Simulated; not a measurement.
Cost and result for the atomization energy of `COCCOC(C)=O` (18 atoms, 17 bonds).

Cartesian coordinates in Å:
```
C 2.893 -0.453 -0.560
O 2.044 0.193 -1.475
C 0.835 0.626 -0.911
C -0.193 -0.493 -0.878
O -1.426 -0.018 -0.337
C -1.546 -0.059 1.000
C -2.880 0.466 1.431
O -0.688 -0.470 1.734
H 3.152 0.210 0.276
H 3.803 -0.718 -1.098
H 2.450 -1.368 -0.148
H 0.988 1.015 0.104
H 0.461 1.441 -1.537
H 0.163 -1.336 -0.285
H -0.420 -0.826 -1.891
H -3.675 -0.137 0.988
H -3.011 1.489 1.073
H -2.950 0.437 2.515
```

The species carries charge 0 and has multiplicity 1. Geometry: relaxed with PBE0-D4/def2-TZVP. It is one conformer, not always the lowest. Program: an electronic-structure code. All runs use 2 threads of an AMD EPYC 7R13 on a shared host and a share of an NVIDIA H100 80 GB. Times are those of one run each, without the atoms' runs, and a repeat can differ threefold. Electronic energies, without spin–orbit coupling; frozen cores. CCSD(T)/CBS adds CCSD(T) − MP2 in def2-TZVPP to the MP2 limit, and its time is that of the two runs behind it. T1 = 0.013.

CCSD(T)/CBS is a level of theory with its own doubt, some kJ/mol a heavy atom from the limit and from the frozen cores, so smaller differences don't rank the functionals.

```
                           level  functions  wall time
              PBE0-D4/def2-TZVPP        388      2.4 s
              BLYP-D4/def2-TZVPP        388      3.3 s
            revPBE-D4/def2-TZVPP        388      3.3 s
           r2SCANh-D4/def2-TZVPP        388      3.5 s
               B97M-V/def2-TZVPP        388      4.4 s
                CCSD(T)/def2-SVP        162        5 s
             PBE-QIDH/def2-TZVPP        388        6 s
              ωB97X-V/def2-TZVPP        388        6 s
             BHLYP-D4/def2-TZVPP        388        6 s
                  MP2/def2-QZVPP        756        7 s
ωB97M-V/def2-TZVPP (with forces)        388      9.5 s
              CCSD(T)/def2-TZVPP        388       30 s
               CCSD(T)/CBS(def2)          –       37 s
```

(1) What atomization energy does each give, and how far from CCSD(T)/CBS? (Best estimate.)

Answers

(1) The calculation gave: 
```
                           level  atomization (kJ/mol)  difference from CCSD(T)/CBS  per bond
              PBE0-D4/def2-TZVPP                7426.8                         46.1       2.7
              BLYP-D4/def2-TZVPP                7398.0                         17.3       1.0
            revPBE-D4/def2-TZVPP                7395.3                         14.6       0.9
           r2SCANh-D4/def2-TZVPP                7358.0                        -22.7      -1.3
               B97M-V/def2-TZVPP                7386.7                          6.0       0.4
                CCSD(T)/def2-SVP                7062.9                       -317.8     -18.7
             PBE-QIDH/def2-TZVPP                7348.9                        -31.8      -1.9
              ωB97X-V/def2-TZVPP                7401.4                         20.7       1.2
             BHLYP-D4/def2-TZVPP                7118.8                       -261.9     -15.4
                  MP2/def2-QZVPP                7458.3                         77.6       4.6
ωB97M-V/def2-TZVPP (with forces)                7408.3                         27.6       1.6
              CCSD(T)/def2-TZVPP                7199.2                       -181.5     -10.7
               CCSD(T)/CBS(def2)                7380.7                          0.0       0.0
```

Leaving LDA and LC-ωPBE aside and taking each functional with its dispersion term where it has one, the values, not all of them listed here, spread over 482.4 kJ/mol, from BHLYP-D4 to PBE-D4. LDA lies +1019.8 kJ/mol from PBE without D4, its usual overbinding. From BLYP to BHLYP (50 % exact exchange), in def2-TZVPP and without D4, the atomization energy moves by −240.3 kJ/mol: exact exchange takes away binding that semilocal exchange gives to molecules. In def2-TZVPP, CCSD(T) changes the Hartree–Fock value by +1912.7 kJ/mol (the triples alone add +120.9 kJ/mol) and MP2 changes it by +2065.0 kJ/mol; breaking electron pairs costs correlation energy, which Hartree–Fock lacks.
